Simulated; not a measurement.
Values are calculated unless marked as measured or tabulated.
Problem. The mean radii <r> (bohr) of the occupied orbitals of an atom or ion are listed with their occupations. Code: a radial shooting solver on a logarithmic mesh with Libxc functionals. Model: scalar-relativistic Kohn-Sham, LDA (Slater exchange, VWN5 correlation), spin-polarised, spherical densities, finite nucleus; Fermi nuclear charge, rms radius of each element as measured or else 0.836 A^(1/3) + 0.57 fm.

| orbital | occ. | <r> |
|---|---|---|
| 1s up | 1 | 0.01201 |
| 1s down | 1 | 0.01201 |
| 2s up | 1 | 0.05024 |
| 2s down | 1 | 0.05024 |
| 2p up | 3 | 0.04797 |
| 2p down | 3 | 0.04797 |
| 3s up | 1 | 0.1278 |
| 3s down | 1 | 0.1278 |
| 3p up | 3 | 0.1329 |
| 3p down | 3 | 0.1328 |
| 3d up | 5 | 0.1206 |
| 3d down | 5 | 0.1206 |
| 4s up | 1 | 0.2506 |

Name the element and its charge. Open shells, if any, are filled with parallel spins first.

Solution. Z = 100, fermium, charge +71: Fm71+ in [Ar] 3d10 4s1. The 1s radius gives Z: for a bare nucleus <r> = (2 gamma + 1)/(2Z) with gamma = sqrt(1 - (Z/c)^2), 0.01184 bohr for Z = 100, and screening makes it slightly larger (0.01201 here). The occupations add up to 29, and the charge is Z minus that.

The run behind this took 0.14 s (wall time) on one thread (processor not recorded).
